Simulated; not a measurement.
Starting geometry of a relaxation: C2H4OSi2, drawn as O1[SiH2]C2=C1[SiH2]2.

```xyz
9

C     -0.1812     0.2925     0.1748
Si     1.6087     0.4880     0.3619
O      1.3253    -0.9232    -0.5448
C     -0.0290    -0.8243    -0.5295
Si    -1.7950    -0.4212    -0.3356
H      2.0021     0.3312     1.7619
H      2.0817     1.6786    -0.3249
H     -2.5360    -0.9891     0.7966
H     -2.4766     0.3675    -1.3604
```
Charge 0, spin multiplicity 1.

Problem. Does this structure survive relaxation with PBE0/def2-TZVP, restricted, and what comes out?

Solution. After 9 energy evaluations the energy has fallen by 1.34 eV and the fused rings distort, but every drawn bond is kept. The Si2–C4 diagonal of the four-membered ring shortens (2.28 → 2.06 Å), enough to be counted as a bond by distance alone. The end point (Cs): minimum.

Final geometry:
Distances (Å): C1–Si2 1.815, C1–C4 1.381, C1–Si5 1.806, Si2–O3 1.731, Si2–C4 2.056, Si2–H6 1.482, Si2–H7 1.482, O3–C4 1.361, C4–Si5 1.784, Si5–H8 1.483, Si5–H9 1.483; angles (°): Si2–C1–C4 78.8, Si2–C1–Si5 145.3, C4–C1–Si5 66.5, C1–Si2–O3 82.2, C1–Si2–C4 41.2, C1–Si2–H6 119.0, C1–Si2–H7 119.0, O3–Si2–C4 41.0, O3–Si2–H6 111.1, O3–Si2–H7 111.1, C4–Si2–H6 124.1, C4–Si2–H7 124.1, H6–Si2–H7 110.7, Si2–O3–C4 82.4, C1–C4–Si2 60.0, C1–C4–O3 116.5, C1–C4–Si5 68.2, Si2–C4–O3 56.5, Si2–C4–Si5 128.2, O3–C4–Si5 175.2, C1–Si5–C4 45.2, C1–Si5–H8 121.6, C1–Si5–H9 121.6, C4–Si5–H8 121.9, C4–Si5–H9 121.9, H8–Si5–H9 110.5.

Another start of this set ends 3.13 eV lower at this level (bonds 1 C–C, 2 C–H, 2 C–Si, 2 H–Si, 2 O–Si; Cs). Bonds are judged by distance (1.2 times the sum of covalent radii, 1.32 for bridging hydrogen, 1.5 where pieces are held stiffly; atoms across a flat four-ring of two O, N, S or halogen bridges, and doubly bridged s-block atoms, are not joined).

The first relaxation and Hessian took roughly 8 core-minutes.
